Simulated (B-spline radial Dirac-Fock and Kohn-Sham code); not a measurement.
Method: relaxed Dirac-Fock hole states (ΔSCF) with Breit and QED corrections and a finite nucleus. Computed with a B-spline atomic structure program. Free atoms and ions in their tabulated ground configurations, energies from the vacuum level.

**Question.** Order these levels by binding energy, lowest first.
A. Cs²⁺ 4d5/2
B. Am 5d3/2
C. Yb⁶⁺ 5p
D. Ne⁺ 2s
E. Ga 3p1/2
F. Db⁴⁺ 6s

**Answer.** D (68.97 eV), A (99.97 eV), C (112.9 eV), E (117.8 eV), B (126.7 eV), F (135.0 eV).

**Question.** Order these levels by binding energy, lowest first.
A. Fr⁺ 4p3/2
B. Md 4p1/2
C. Cs³⁺ 3d5/2
D. Ga²⁺ 2s
E. Yb⁺ 3d3/2
F. Ra 4s

**Answer.** C (764.0 eV), A (853.6 eV), F (1223.2 eV), D (1335.9 eV), E (1582.2 eV), B (1830.1 eV).

**Question.** Order these levels by binding energy, lowest first.
A. Pr²⁺ 2p3/2
B. U 3p1/2
C. Md²⁺ 3p3/2
D. No 3d5/2
E. Pb 3p1/2
F. Rn 3d3/2

**Answer.** F (3021.0 eV), E (3566.5 eV), D (4748.8 eV), B (5194.9 eV), C (5582.2 eV), A (5981.0 eV).
